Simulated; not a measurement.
Results of a calculation; reference values are marked as such.
Coulomb parameter of the 4f shell of neutral praseodymium in the model configuration [Xe] 4f2 5d1 6s2, as a second difference U = [E(n + 0.25) + E(n - 0.25) - 2 E(n)] / (0.25)^2 with all orbitals relaxed. "Bare": the charge of the atom changes with n. "Screened": the 5d shell takes up the change at fixed total charge, which measures U(4f,4f) + U(5d,5d) - 2 U(4f,5d). Code: a radial shooting solver on a logarithmic mesh with Libxc functionals. Model: Dirac Kohn-Sham, LDA (Slater exchange, Perdew-Wang correlation), spin-unpolarised, spherical densities, point nucleus; open shells are shared between the two j in proportion to 2j + 1. Estimate both.

Answer. U(bare) = 12.894 eV, U(screened by 5d) = 4.679 eV, against the Slater integral F0(4f,4f) = 24.296 eV with frozen orbitals. The step up makes a negative ion, whose loosely bound charge lowers the bare value.

Run times: 5 timed runs behind this took 0.23 to 0.25 s of wall time each (median 0.24 s), on one thread (processor not recorded).
